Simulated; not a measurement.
The input (input.yaml):

```yaml
crystal:
  periodic: [false, false, false]
  atoms:
    - { symbol: B, position_ang: [-0.064237, 0.428133, -0.453168] }
    - { symbol: "N", position_ang: [0.011431, 0.047425, 2.268501] }
    - { symbol: H, position_ang: [-0.861618, -0.037666, 2.785972] }
    - { symbol: H, position_ang: [0.747253, 0.162032, 2.962852] }
    - { symbol: O, position_ang: [1.13694, -0.081661, -0.832296] }
    - { symbol: H, position_ang: [1.108717, -0.995205, -1.132357] }
    - { symbol: O, position_ang: [-1.274193, -0.173673, -0.615008] }
    - { symbol: H, position_ang: [-1.232911, -1.085, -0.920734] }
    - { symbol: H, position_ang: [-0.070491, 1.538387, -0.007486] }
    - { symbol: H, position_ang: [-0.050591, 0.954127, 1.767724] }
basis:
  gaussian: { orbitals: def2-SVP }
hamiltonian:
  xc: r2scanh
  dispersion: d4
relax:
  f_tol: 0.03
  max_steps: 50
```

Command:

```bash
$ dft run input.yaml --threads 2 --pin off --max-ram 3072MiB --backend cpu --events-out ev --progress --plain --runs-dir out
```

Hardware: 2 threads of Arm Neoverse V2 (shared host).

Q: Roughly how long does this run take, and how much memory?

A: 85 s, with a peak of 0.17 GiB, for 45 ionic steps.
